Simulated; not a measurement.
Results of a calculation; reference values are marked as such.
Task: Species: Pu XLIII. Configuration: [Kr] 4d10 4f6 (the NIST ground configuration). Level of theory: Dirac Kohn-Sham, PBE, spin-unpolarised, spherical densities, point nucleus; open shells are shared between the two j in proportion to 2j + 1 (a radial shooting solver on a logarithmic mesh with Libxc functionals). Some entries of the table are withheld. Estimate them.

orbital     occ.  eigenvalue (hartree)  <1/r> (bohr^-1)
1s1/2          2             -4550.822            128.1
2s1/2          2             -908.0475            32.51
2p1/2          2                   (1)            32.37
2p3/2          4                   (2)            23.37
3s1/2          2                   (3)            11.84
3p1/2          2             -263.5087            11.72
3p3/2          4             -226.8185            9.344
3d3/2          4             -206.0550            9.235
3d5/2          6             -198.6913            8.768
4s1/2          2             -112.8150            5.301
4p1/2          2             -106.7589              (4)
4p3/2          4             -95.98848              (5)
4d3/2          4             -86.56011              (6)
4d5/2          6             -84.47508              (7)
4f5/2    2.57143                   (8)            3.891
4f7/2    3.42857                   (9)            3.832

Result: 
(1) 2p1/2 eigenvalue (hartree): -878.1934
(2) 2p3/2 eigenvalue (hartree): -721.3786
(3) 3s1/2 eigenvalue (hartree): -276.9144
(4) 4p1/2 <1/r> (bohr^-1): 5.198
(5) 4p3/2 <1/r> (bohr^-1): 4.391
(6) 4d3/2 <1/r> (bohr^-1): 4.249
(7) 4d5/2 <1/r> (bohr^-1): 4.089
(8) 4f5/2 eigenvalue (hartree): -72.63575
(9) 4f7/2 eigenvalue (hartree): -72.02198

Timing: the calculation behind this took 0.17 s (wall time) on one thread (processor not recorded).
